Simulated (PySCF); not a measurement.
Ions at one geometry of [Pb(NC)3]+

PySCF 2.14.0, RKS PBE0, Pb def2-SVP with ECP60, N def2-SVP, C def2-SVP; non-relativistic Hamiltonian with scalar-relativistic core potentials where named; density fitting; no spin-orbit coupling; singlets restricted, open shells unrestricted. The geometry is relaxed for charge +1, singlet, vacuum:

```xyz
7

Pb    0.0000    0.0000    0.0000
N     2.0839    0.0000    0.0000
C     3.2776    0.0000    0.0000
N    -1.0420    1.8047    0.0000
C    -1.6388    2.8385    0.0000
N    -1.0419   -1.8047    0.0000
C    -1.6388   -2.8385    0.0000
```

Energies count from the relaxed state; an electron taken off or put on is at rest in vacuum. Charges and spins are Mulliken's.

```tsv
state	energy (eV)	spin squared	charge on Pb1 (e)	spin on Pb1 (e)	dipole about the centre of mass (D)
charge +1, singlet, vacuum	0.00	0.00	1.43	0.00	0.00
charge +2, doublet, vacuum	15.52	1.20	1.51	0.03	2.81
```

What does the state charge 0, doublet, vacuum give?

energy (eV) -9.17, spin squared 0.76, charge on Pb1 (e) 1.15, spin on Pb1 (e) 0.36, dipole about the centre of mass (D) 0.00.

With an electron taken off (doublet) the charges change, summed by element, by Pb +0.08 e, N +0.16 e, C +0.76 e. The vertical ionisation energy is 15.52 eV, against −ε(HOMO) = 14.10 eV of the relaxed state. The level lies 1.4 eV too high, as is usual for semilocal functionals and global hybrids, which keep a self-interaction error.

With an electron put on (doublet) the charges change, summed by element, by Pb -0.28 e, N -0.06 e, C -0.66 e. The vertical electron affinity is 9.17 eV, against −ε(LUMO) = 10.98 eV of the relaxed state.

Open shells may have lower solutions than those found. Spin squared well over S(S+1) tells of spin contamination.

Timing: 4 timed runs behind this (inputs of 7 atoms) took 4 to 15 s of wall time each, on 2 threads of Arm Neoverse V1. The hosts were shared, so the times are rough.
